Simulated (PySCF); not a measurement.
Several orderings of computed values.

Each SMILES stands for a single optimised conformer of the isolated species, non-relativistic unless stated; the electronic structure was computed with PySCF and density fitting.

Dipoles, sizes and rotational constants follow the conformer. The torsions of the flexible species, by atom-mapped SMILES:
- `[CH2:1]=[C:2]([CH3:3])[O:4][SiH-:5][c:6]1[cH:7][cH:8][cH:9][s:10]1`: C1–C2–O4–Si5 7°, C2–O4–Si5–C6 -179°, O4–Si5–C6–C7 -38°
- `[CH3:1][O:2][C:3](=[O:4])[P:5]([CH3:6])[CH:7]([CH3:8])[CH3:9]`: C1–O2–C3–O4 1°, O2–C3–P5–C6 -45°, C3–P5–C7–C8 63°
- `[OH:1][CH:2]1[CH2:3][CH2:4][CH2:5]1`: H–O1–C2–C3 68°
- `[H][P:3]([CH:2]=[CH2:1])([CH3:4])([CH:5]=[CH2:6])[CH2:7][CH3:8]`: C1–C2–P3–C4 150°, C2–P3–C5–C6 52°, C2–P3–C7–C8 -84°
- `[CH3:1][C:2]([CH3:3])([CH3:4])[CH:5]1[CH2:6][PH:7][CH2:8]1`: C1–C2–C5–C6 -178°
- `[CH3:1][CH2:2][S@@:3](=[O:4])[CH2:5][S:6](=[O:7])(=[O:8])[OH:9]`: C1–C2–S3–O4 174°, C2–S3–C5–S6 -75°, S3–C5–S6–O7 -176°, H–O9–S6–C5 55°
- `[CH3:1][CH2:2][CH2:3][n:4]1[cH:5][c:6]([CH:7]=[O:8])[n:9][n:10]1`: C1–C2–C3–N4 -65°, C2–C3–N4–C5 94°, C5–C6–C7–O8 0°
- `[CH3:1][C:2]([CH3:3])([CH3:4])[CH2:5][P:6]1[CH2:7][CH2:8]1`: C1–C2–C5–P6 -61°, C2–C5–P6–C7 -158°
- `[CH:1]#[C:2][C@@H:3]([CH3:4])[C@H:5]1[S:6][CH2:7][Si@@H:8]1[F:9]`: C2–C3–C5–S6 63°

The conformers of `C[P+]1(C)CCCCCC1` and `CC[P@+]1(C)CC[C@H](C)C1` aren't listed.

**Question.** Rank by smallest rotational constant, lowest first (GFN2-xTB).
A. `C=C[PH](C)(C=C)CC`
B. `C1CCC1O`
C. `COC(=O)P(C)C(C)C`
D. `C=C(C)O[SiH-]c1cccs1`

**Answer.** D (0.407 GHz), C (0.771 GHz), A (1.100 GHz), B (3.518 GHz).

**Question.** By how much do the two ends of that ranking differ?

**Answer.** By 3.111 GHz, between `OC1CCC1` and `C=C(C)O[SiH-]c1cccs1`.

**Question.** Rank by dipole moment, highest first (PBE0/pcSseg-1 at GFN2-xTB geometries).
A. `COC(=O)P(C)C(C)C`
B. `CCCn1cc(C=O)nn1`
C. `CC(C)(C)CP1CC1`
D. `CC[S@@](=O)CS(=O)(=O)O`
E. `CC(C)(C)C1CPC1`

**Answer.** D (5.76 D), B (5.08 D), A (2.06 D), E (1.50 D), C (1.20 D).

**Question.** Give the two extremes of that set in atomic units.

**Answer.** `CC(C)(C)CP1CC1`: 0.47 au; `CC[S@@](=O)CS(=O)(=O)O`: 2.26 au.

**Question.** Rank by HOMO energy, highest first (PBE0/pcSseg-1 at GFN2-xTB geometries).
A. `C1C[P+](CCCC1)(C)C`
B. `CCCn1cc(C=O)nn1`
C. `[P@+]1(CC[C@@H](C1)C)(C)CC`
D. `CC(C)(C)C1CPC1`
E. `COC(=O)P(C)C(C)C`
F. `OC1CCC1`
G. `C=C[PH](C)(C=C)CC`
H. `CC(C)(C)CP1CC1`

**Answer.** G (-5.91 eV), D (-6.65 eV), E (-6.76 eV), H (-6.95 eV), F (-7.44 eV), B (-7.55 eV), A (-12.67 eV), C (-13.29 eV).

**Question.** Rank by HOMO–LUMO gap, highest first (PBE0/pcSseg-1 at GFN2-xTB geometries).
A. `CC(C)(C)CP1CC1`
B. `CC(C)(C)C1CPC1`
C. `C#C[C@@H](C)[C@H]1SC[Si@@H]1F`
D. `C1CCC[P+](CC1)(C)C`
E. `CC[P@+]1(C)CC[C@H](C)C1`
F. `CCCN1C=C(C=O)N=N1`
G. `COC(=O)P(C)C(C)C`

**Answer.** E (10.03 eV), D (9.49 eV), A (7.68 eV), B (7.25 eV), G (6.64 eV), C (6.34 eV), F (6.00 eV).

**Question.** By how much do the two ends of that ranking differ?

**Answer.** By 4.03 eV, between `CC[P@+]1(C)CC[C@H](C)C1` and `CCCn1cc(C=O)nn1`.

Run times: 11 timed runs behind this (PBE0/pcSseg-1 NMR shielding; inputs of 13 to 27 atoms) needed 9.5 s to 2.7 min of wall time each (median 70 s), on one thread of various AMD EPYC and Arm Neoverse processors (where recorded). Some hosts were shared with other jobs, which can slow a run.
